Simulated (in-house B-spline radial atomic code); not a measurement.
Checks on a self-consistent run for Rf⁴⁺, [Xe] 4f14 5d10 5f14 6s2 (6p1/2)2 (6p3/2)3 (10d5/2)1. Level of theory: Dirac-Hartree-Fock, average of the jj configuration, Fermi nucleus of rms radius 5.95324 fm; calculated with a B-spline radial code for spherical atoms.

```csv
orbital,q,ε (Eh),<1/r>,<r²>,small-component weight
1s1/2,2,-5810.93763,155.765,0.000181324,0.17074
2s1/2,2,-1149.51290,40.6545,0.00261109,0.04134
2p1/2,2,-1113.03146,40.7546,0.00174103,0.041657
2p3/2,4,-848.51201,26.2986,0.00289082,0.033145
3s1/2,2,-306.16698,14.5192,0.017028,0.014433
3p1/2,2,-289.31174,14.4516,0.0150858,0.01443
3p3/2,4,-225.93135,10.6196,0.0210518,0.011935
3d3/2,4,-200.09425,10.5009,0.0155897,0.011791
3d5/2,6,-188.39520,9.84052,0.0171371,0.011219
4s1/2,2,-86.72766,6.20284,0.0771757,0.0054583
4p1/2,2,-78.76357,6.09986,0.0757882,0.0053662
4p3/2,4,-61.06955,4.82362,0.100078,0.0044612
4d3/2,4,-48.64493,4.64538,0.0966434,0.0042231
4d5/2,6,-45.56663,4.41174,0.103934,0.0040094
4f5/2,6,-29.21540,4.17335,0.0920232,0.0036421
4f7/2,8,-28.35094,4.08612,0.0953054,0.0035533
5s1/2,2,-22.69832,2.79917,0.314125,0.0018972
5p1/2,2,-19.26471,2.68778,0.33261,0.0017922
5p3/2,4,-14.57329,2.20422,0.438251,0.0014429
5d3/2,4,-9.50170,1.98565,0.520706,0.0012127
5d5/2,6,-8.79455,1.8915,0.562336,0.0011328
5f5/2,6,-2.98275,1.44864,0.958423,0.00070388
5f7/2,8,-2.86041,1.4095,1.01021,0.00067186
6s1/2,2,-5.18729,1.19354,1.45744,0.00049429
6p1/2,2,-4.02530,1.0909,1.71257,0.0004236
6p3/2,3,-3.14914,0.887852,2.37914,0.00030271
10d5/2,1,-0.24970,0.0958972,235.156,1.0518e-05
```

Electron-electron repulsion V_ee = 13374.0032 hartree.

(1) What total energy follows from the eigenvalues?

(2) Does the Dirac virial theorem hold?

(3) What diamagnetic shielding (Lamb formula) and susceptibility (Langevin formula) do the radii give?

## Answers

(1) The eigenvalues count the repulsion twice, so E = Σqε - V_ee = -25313.678 - 13374.003 = -38687.682 hartree; the run printed -38687.682.

(2) For a point nucleus E = -2c²Σq·w, with w the small-component weight. Here Σq·w = 1.0279 and c = 137.0360, so the ratio E/(-2c²Σq·w) is 1.002158; the finite nucleus accounts for the departure from 1.

(3) σ = (α²/3)Σq<1/r> = 994.069/(3·137.036²) = 17645 ppm, and χ = -0.79199×10⁻⁶·Σq<r²> = -217.3×10⁻⁶ cm³/mol with Σq<r²> = 274.33 bohr². Both are non-relativistic formulas without the paramagnetism of open shells; for so heavy an element the full relativistic shielding is larger by tens of per cent and can be twice as large.

Run time: the calculation behind this took 2 s (wall time) on one thread (processor not recorded).
